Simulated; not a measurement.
The gradient vanishes at this geometry of Al2(mu-OH)2F4.

```xyz
10

Al    -0.2326     1.0285    -0.9351
Al     0.2326    -1.0287     0.9349
O     -1.1171     0.1215     0.4116
H     -2.0213     0.2216     0.7467
F      0.0791     2.6276    -0.5607
F     -0.8306     0.6956    -2.4601
O      1.1171    -0.1218    -0.4118
H      2.0215    -0.2213    -0.7464
F      0.8305    -0.6955     2.4600
F     -0.0791    -2.6278     0.5608
```
Charge 0, spin multiplicity 1.

Question: Is this stationary point a minimum or a saddle point for PBE/def2-SVP, restricted? Give the evidence from the Hessian.

Answer: First-order saddle, 139i cm⁻¹. Modes (cm⁻¹): 139i, 51, 91, 176, 183, 208, 236, 239, 247, 255, 323, 384 (the lowest ones). The lowest imaginary mode moves mainly H4, H8. Stepping along it and relaxing lowers the energy by 0.16 kcal/mol: the bonds are kept (that point against this one: another conformation, F–Al–O–H torsions 39/99° against 68/69°), and the point group is then C2h (minimum).
